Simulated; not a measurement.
Species: Es LVI. Configuration: [Kr] 4d8. Calculated with a radial shooting solver on a logarithmic mesh with Libxc functionals: Dirac Kohn-Sham, exchange-only PBE, spin-unpolarised, spherical densities, finite nucleus; open shells fill j = l - 1/2 first; Fermi nuclear charge, rms radius 5.85 fm (estimated from 0.836 A^(1/3) + 0.57 fm).

Normalised radial functions P(r) = r R(r) (large component), r in bohr:

```
   r/bohr * 3d5/2, o 4p3/2, + 4d5/2 (the largest magnitude, 2.9, reaches the edge; | marks zero, & curves that meet)
0.0005739                             &
 0.000647                             &
0.0007295                             &
0.0008225                             &
  0.00092                             &
 0.001037                             &
  0.00117                             &
 0.001319                             &
 0.001487                             &
 0.001676                             &
  0.00189                             &
 0.002131                             &
 0.002403                             &
 0.002688                             &
  0.00303                             &o
 0.003417                             &o
 0.003852                             &o
 0.004343                             &o
 0.004897                             &o
 0.005521                             & o
 0.006225                             & o
 0.007019                             & o
 0.007851                             &  o
 0.008852                             &  o
 0.009981                             &   o
  0.01125                             +*   o
  0.01269                             |&   o
  0.01431                             |&    o
  0.01613                             |+*    o
  0.01819                             |+*     o
   0.0205                             | +*    o
  0.02293                             | +*     o
  0.02586                             |  +*    o
  0.02916                             |   + *  o
  0.03287                             |    + * o
  0.03706                             |     + o*
  0.04179                             |      &   *
  0.04712                             |    o  +     *
  0.05312                             | o       +     *
   0.0599                            o|          +       *
    0.067                         o   |           +        *
  0.07554                     o       |            +          *
  0.08517                   o         |            +            *
  0.09603                 o           |           +              *
   0.1083                o            |         +                *
   0.1221                  o          |      +                  *
   0.1376                     o       |  +                    *
   0.1552                          o+ |                     *
    0.175                      +      |  o              *
   0.1957                 +           |        o     *
   0.2207             +               |          *   o
   0.2488          +                  |       *          o
   0.2805         +                   |    *               o
   0.3163          +                  |  *                o
   0.3566             +               |*               o
   0.4021                +            |*           o
   0.4533                    +        *        o
   0.5111                       +     *    o
   0.5717                          +  *  o
   0.6446                           + *o
   0.7268                            +*o
   0.8195                             &
   0.9239                             &
```

3d5/2: eigenvalue -7142.0 eV, 0 radial nodes, <r> = 0.127 bohr, 90 % of the charge inside 0.195 bohr. 4p3/2: eigenvalue -3765.8 eV, 2 radial nodes at r = 0.0576, 0.166 bohr, <r> = 0.291 bohr, 90 % of the charge inside 0.416 bohr. 4d5/2: eigenvalue -3413.5 eV, 1 radial node at r = 0.148 bohr, <r> = 0.286 bohr, 90 % of the charge inside 0.417 bohr.

The calculation behind this took 0.1 s of wall time on one thread (processor not recorded).
